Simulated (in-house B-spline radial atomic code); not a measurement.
# Removing one electron from Cn50+

Closed shell [Kr] 4d10 4f14 5s2. Computed with a B-spline radial code for spherical atoms: Koopmans values of Dirac-Hartree-Fock plus a diagonal self-energy, in second order or with its direct term screened (direct RPA, with the hole-particle interaction, or full time-dependent Hartree-Fock), linearised in energy; no-pair Dirac-Coulomb Hamiltonian, finite nucleus. Shifts add to the Koopmans value (the ΔSCF shift is orbital relaxation alone); the final value takes TDHF screening with Breit and QED.

The configuration is carried over from the isoelectronic series.

Command:
```bash
python run_mb.py task.json out
```
Settings (nuclear radius in fm, box in bohr, cutoff in hartree):
```
basis_form          2
Z                   112
core_configuration  [Kr] 4d10 4f14 5s2
rms_radius          6.07159
mass_number         285
speed_of_light      137.036
box_radius          2.534
lmax                7
intervals           56
virtual_cutoff      50176.0
```

Cost of the run: 100 s on 1 thread of Arm Neoverse V1, with other jobs on the host.

Energies in eV:

| subshell | Koopmans | ΔSCF shift | second order | direct RPA | hole-particle | TDHF | Breit + QED | final |
| --- | --- | --- | --- | --- | --- | --- | --- | --- |
| 5s1/2 | 2517.93 | -0.638 | ? | ? | ? | ? | ? | ? |

Question: What does the self-energy do to 5s1/2?

Answer: It shifts the removal energy by 3.413 eV in second order, 2.829 with direct RPA, 2.997 with the hole-particle term and 3.045 with TDHF screening (quasi-particle weight 0.997); Breit and QED add -5.815 eV. The final value is 2515.16 eV.
